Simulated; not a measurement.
Reactions of C3H8SSi (`C[SiH2]CC=S`).

Gas-phase electronic energies from the program, PBE0-D4/def2-TZVP geometries. CCSD(T)/CBS is the MP2 limit (def2-TZVPP, def2-QZVPP) plus CCSD(T) − MP2 in def2-TZVPP, frozen cores. This one scheme is used for every species, atoms too. DFT in def2-TZVPP. No spin–orbit coupling; open shells (•) take unrestricted orbitals. Spin–orbit coupling would lower the free atoms: a little for C, S, Si. Elements past krypton have def2 core potentials. For Se, Sn outer-core shells are correlated without core-valence functions, so the limit isn't a true one: a few kJ/mol of doubt a bond, and 10 to 20 or more in all where bonds break to atoms. Scalar relativity is left out up to krypton. Each species was taken in one conformer, which may not be the lowest.

```
                                                          reaction  PBE-D4 (eV)  PBE0-D4 (eV)
                       `C[SiH2]CC=S` + `BS` → `BS[SiH2]C` + `CC=S`        -0.49         -0.51
                     `C[SiH2]CC=S` + `C=N` → `C=NC[SiH2]C` + `C=S`         0.53          0.55
`C[SiH2]CC=S` + `[BH2][AlH][OH]` → `[BH2][AlH][O][SiH2]C` + `CC=S`        -0.97         -1.05
                       `C[SiH2]CC=S` + `SS` → `C[SiH2]SS` + `CC=S`        -0.62         -0.63
                     `C[SiH2]CC=S` + `CSS` → `C[SiH2]SSC` + `CC=S`        -0.63         -0.64
        `C[SiH2]CC=S` + `[AlH2][SH]` → `C[SiH2]C[S][AlH2]` + `C=S`         0.87          0.88
`C[SiH2]CC=S` + `[OH][SnH2][OH]` → `C[O][SnH2][OH]` + `[SiH3]CC=S`         1.13          1.14
                            `C[SiH2]CC=S` → 3 C• + 8 H• + S• + Si•        50.29         49.67
           `C[SiH2]CC=S` + `C[SiH2]N` → `C[SiH2]NC=S` + `C[SiH2]C`        -0.66         -0.63
     `C[SiH2]CC=S` + `[SiH3][SeH]` → `S=C[SiH2][SeH]` + `C[SiH2]C`        -0.10         -0.09
```

**Question.** Give the CCSD(T)/CBS values in the same order. (An estimate is asked.)

**Answer.** The calculation gave: -0.53, 0.52, -1.14, -0.63, -0.65, 0.82, 1.14, 49.49, -0.51, -0.16 eV.

Largest T1 diagnostic: 0.016, for `C=S`.

Wall times of runs on species here (4 to 14 atoms): PBE0-D4/def2-TZVPP single point (23 runs), 0.55 to 8.5 s each on 2 to 4 threads, plus one NVIDIA H100 GPU for one of the runs; PBE0-D4/def2-TZVP relaxation (23 runs), 3.9 s to 2.6 min each on 2 to 4 threads, plus one NVIDIA H100 GPU for 2 of the runs; CCSD(T)/def2-QZVPP single point (5 runs), 12 to 59 s each on 2 threads; PBE0-D4/def2-TZVP vibrational analysis (18 runs), 8 s to 3.6 min each on 2 to 4 threads, plus one NVIDIA H100 GPU for one of the runs. They ran on various AMD EPYC, Arm Neoverse and Intel Xeon processors (where recorded). Some hosts and some GPUs were shared with other jobs. The program was a development build.
